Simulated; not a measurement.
The berkelium ion Bk81+, 16 electrons, occupied as [Ne] 3s2 3p4.

Calculated with a radial shooting solver on a logarithmic mesh with Libxc functionals: non-relativistic Kohn-Sham, PBE, spin-polarised, spherical densities, point nucleus; open shells are filled with parallel spins first (spin-orbit coupling, left out, can overturn this in heavy ions); relativity is left out, which matters for an element this heavy.

Energy parts (eV):
part                       energy
total                  -558347.74
kinetic                 558327.68
electron-nucleus      -1154592.72
Hartree                  43385.39
exchange-correlation     -5468.08

Orbitals (lengths in bohr, moments of r in powers of bohr; r(max) is where P^2 peaks):
orbital  occ.  eigenvalue (eV)   r(max)
1s up       1        -119585.2  0.01035
1s down     1        -119575.7  0.01035
2s up       1        -26796.05  0.05560
2s down     1        -26789.37  0.05560
2p up       3        -26282.83  0.04298
2p down     3        -26273.13  0.04299
3s up       1        -11172.22   0.1438
3s down     1        -11145.25   0.1438
3p up       3        -10971.21   0.1339
3p down     1        -10943.22   0.1339
3d up       0        -10660.11   0.1027
3d down     0        -10637.64   0.1025
4s up       0        -6079.164   0.2783
4s down     0        -6069.533   0.2785

The highest occupied level is 3p down at -10943.2 eV. The density falls to 0.001 e/bohr^3 at r = 0.45 bohr. Virial ratio -V/T = 2.00004.

Timing: the run behind this took 0.1 s of wall time on one thread (processor not recorded).
